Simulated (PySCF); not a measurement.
tert-butylthiol (C₄H₁₀S), singlet, geometry from GFN2-xTB.

Input for PySCF:
```python
from pyscf import gto, scf, dft

mol = gto.M(
    atom='''
C    -0.287286    1.208235   -1.112642
C    -0.253099   -0.049261   -0.254432
C     0.153838   -1.267818   -1.072058
C    -1.593920   -0.276887    0.431907
S     0.985704    0.193790    1.109254
H    -1.051131    1.110377   -1.882389
H    -0.518958    2.078889   -0.503196
H     0.672208    1.373580   -1.599654
H     0.233570   -2.145094   -0.433962
H    -0.592453   -1.464207   -1.840190
H     1.114156   -1.107101   -1.558993
H    -1.548635   -1.154492    1.073162
H    -1.858052    0.582283    1.044695
H    -2.373501   -0.427972   -0.312274
H     2.034344    0.367480    0.308083
''',
    basis='sto-3g',
    charge=0,
    spin=0,
    verbose=4,
)

mf = dft.RKS(mol)
mf.xc = 'revpbe'
mf.kernel()
```

Task: What does this run give for the Mulliken (on the basis functions themselves) charges in atom order, HOMO energy, total energy, dipole moment, HOMO-LUMO gap, nuclear repulsion energy?

Result: 
```yaml
Mulliken (on the basis functions themselves) charges in atom order: C1 -0.24, C2 -0.03, C3 -0.24, C4 -0.24, S5 0.06, H6 0.08, H7 0.08, H8 0.08, H9 0.08, H10 0.08, H11 0.08, H12 0.08, H13 0.08, H14 0.08, H15 -0.02
HOMO energy: -1.65 eV
total_energy: -550.227989 Ha
dipole_moment: 0.99 D
HOMO-LUMO gap: 6.66 eV
nuclear_repulsion_energy: 245.5455 Eh
```
